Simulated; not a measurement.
The dubnium ion Db5+, 100 electrons, occupied as [Rn] 5f14 (the NIST ground configuration).

All-electron calculation, scalar-relativistic Kohn-Sham, r2SCAN, spin-polarised, spherical densities, finite nucleus; meta-GGA in the generalised Kohn-Sham scheme; Fermi nuclear charge, rms radius 5.96 fm (estimated from 0.836 A^(1/3) + 0.57 fm). Program: a radial shooting solver on a logarithmic mesh with Libxc functionals.

Energy parts (eV):
| part | energy |
|---|---|
| total | -1073450.58 |
| kinetic | 1351238.90 |
| electron-nucleus | -2793413.86 |
| Hartree | 385097.09 |
| exchange-correlation | -16372.70 |

Orbitals (lengths in bohr, moments of r in powers of bohr; <r^-3> diverges for s and p1/2; r(max) is where P^2 peaks):
orbital,occ.,eigenvalue (eV),r(max),<r^2>,<1/r>,<r^-3>
1s,2,-161849.1,0.006211,0.0001756,159.7,-
2s,2,-32027.50,0.03878,0.002574,37.75,-
2p,6,-25109.64,0.03475,0.002515,28.73,85420
3s,2,-8475.787,0.1111,0.01659,13.68,-
3p,6,-6605.148,0.1175,0.01900,11.21,21900
3d,10,-5304.991,0.09694,0.01608,10.19,2101
4s,2,-2372.425,0.2463,0.07460,5.989,-
4p,6,-1763.816,0.2700,0.09101,5.047,6172
4d,10,-1265.888,0.2725,0.09829,4.535,553.7
4f,14,-779.7410,0.2319,0.09109,4.185,128.7
5s,2,-610.2541,0.4975,0.2990,2.786,-
5p,6,-413.4936,0.5610,0.3911,2.337,1638
5d,10,-238.2659,0.6209,0.5170,1.979,126.5
5f,14,-77.2688,0.7199,0.9262,1.479,18.33
6s,2,-138.6422,1.024,1.363,1.213,-
6p,6,-89.8643,1.238,2.075,0.9498,285.2
6d,0,-48.9249,1.612,3.815,0.6862,14.57
7s,0,-45.9939,2.251,6.391,0.5377,-

The highest occupied level is 5f at -77.269 eV. The density falls to 0.001 e/bohr^3 at r = 2.89 bohr. The electron density at the nucleus is 2.136e+07 e/bohr^3 (large components only). Summed over all electrons, <r^2> = 39.54 bohr^2, which gives a Langevin (diamagnetic) susceptibility term of -31.3 x 10^-6 cm^3/mol. For comparison, the ionisation energy in NIST's Atomic Spectra Database is 86 eV (theoretical). In exact Kohn-Sham theory the highest level is minus the ionisation energy, but local and semilocal functionals leave it too shallow, through self-interaction and a potential that decays too fast; potentials with the right tail come closer.

Beside tabulated values, note that scalar-relativistic runs lack spin-orbit coupling.

Run time: the run behind this took 0.29 s of wall time on one thread (processor not recorded).
